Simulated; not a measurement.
Pa2+, configuration [Rn] 5f3 (not the ground configuration). Calculated with a radial shooting solver on a logarithmic mesh with Libxc functionals: Dirac Kohn-Sham, PBE, spin-unpolarised, spherical densities, point nucleus; open shells are shared between the two j in proportion to 2j + 1.

Normalised radial functions P(r) = r R(r) (large component), r in bohr:

```
   r/bohr * 5d3/2, o 6p3/2, + 5f7/2 (the largest magnitude, 1.18, reaches the edge; | marks zero, & curves that meet)
 0.002415                             &
 0.003247                             &
 0.004365                             &
 0.005869                             &o
 0.007891                             &o
  0.01061                             &o
  0.01438                             +*o
  0.01933                             +* o
  0.02599                             + *o
  0.03494                             +  o*
  0.04698                             + o    *
  0.06316                             o+        *
  0.08492                          o  | +        *
   0.1142                        o    |   +   *
   0.1535                          o  *     +
   0.2064                   *         |  o    +
   0.2775             *               |      o+
    0.373                     *       |  o +
   0.5015                       o  +  |         *
   0.6743                  +o         |                        *
   0.9066            +               o|                          *
    1.219           +                 |           o     *
    1.639             +               |      *           o
    2.203                 +           | *             o
    2.962                      +      *        o
    3.983                         +   *  o
    5.354                           + *o
```

5d3/2: eigenvalue -105.91 eV, 2 radial nodes at r = 0.156, 0.428 bohr, <r> = 0.894 bohr, 90 % of the charge inside 1.30 bohr. 6p3/2: eigenvalue -31.087 eV, 4 radial nodes at r = 0.0631, 0.177, 0.409, 0.937 bohr, <r> = 1.95 bohr, 90 % of the charge inside 2.81 bohr. 5f7/2: eigenvalue -11.948 eV, 1 radial node at r = 0.453 bohr, <r> = 1.68 bohr, 90 % of the charge inside 2.83 bohr.

The calculation behind this took 0.29 s (wall time) on one thread (processor not recorded).
